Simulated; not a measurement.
Harmonic frequencies (cm⁻¹) at PBE0-D4/def2-TZVP from the program: 149, 160, 166, 174, 235, 240, 255, 294, 455, 487, 665, 694, 730, 777, 797, 842, 901, 914, 1278, 1282, 1441, 1444, 1449, 1454, 1588, 3053, 3054, 3138, 3138, 3144, 3145, 3594, 3685.

Each molecule was computed in one conformer, which needn't be the lowest.

Which molecule is it?
A. `C[Si](C)(N)Cl`
B. `CN(C)[SiH3]`
C. `N[SiH](N)[SiH3]`
D. `CCN[SiH2]Cl`

A.

Wall times of runs on species here: PBE0-D4/def2-TZVP vibrational analysis (4 runs), 97 s to 4.1 min each. They ran on 4 threads of various Arm Neoverse and Intel Xeon processors (where recorded). Some shared hosts; development build.
